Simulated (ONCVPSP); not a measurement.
Configuration tests for U (ONCV)

```
Element                 : U (Z = 92)
Generator               : ONCVPSP 4.0.1
Type                    : optimised norm-conserving Vanderbilt (ONCV)
Functional              : PBEsol
Relativity              : scalar-relativistic
Frozen core             : [Xe] 4f14 5d10
Valence charge          : 14
Reference configuration : 5f3 6s2 6p6 6d1 7s2
Partial waves           : 6s+7s: rc 2.35 bohr, ncon 4, nbas 7, qcut 4.6 1/bohr, 3 projectors, debl 1.9 Ha; 6p: rc 1.95 bohr, ncon 5, nbas 8, qcut 3.4 1/bohr, 2 projectors, debl 3 Ha; 6d: rc 3.35 bohr, ncon 4, nbas 9, qcut 4.3 1/bohr, 2 projectors, debl 0.5 Ha; 5f: rc 1.30 bohr, ncon 4, nbas 9, qcut 9.9 1/bohr, 2 projectors, debl 0.5 Ha
Local potential         : polynomial inside 0.85 bohr (lpopt 3, dvloc0 3 Ha)
Core correction         : none
```

Energies are relative to the spin-unpolarised reference configuration 5f3 6s2 6p6 6d1 7s2; without spin polarisation the order of configurations can differ from experiment. Not all tests gave a result: 1 of 4 tests not solved or not reliable.

```tsv
valence configuration	charge	ΔE all-electron (eV)	error AE − PS (meV)
5f3 6s2 6p6 6d1 7s1	+1	6.746	-4.2
5f3 6s2 6p6 6d1 7s0	+2	18.779	-11
5f3 6s2 6p6 6d1 7s0 7p2	0	6.631	-3.6
```

Levels in the configuration 5f3 6s2 6p6 6d1 7s0 7p2:

```csv
level,all-electron (eV),pseudo (eV)
5f,-6.004,-6.032
6s,-50.637,-50.648
6p,-25.937,-25.932
6d,-4.361,-4.354
7p,-2.331,-2.331
```

Note: ghosts flagged at negative energy: s at -227.3 eV, p at -96.8 eV, d at -36.2 eV; GHOST(+) flagged for s at 262.7 eV. A true bound ghost makes a file unfit for plane-wave use.

Cost: the ONCVPSP run behind this needed 6.3 s of wall time on one thread (processor not recorded).
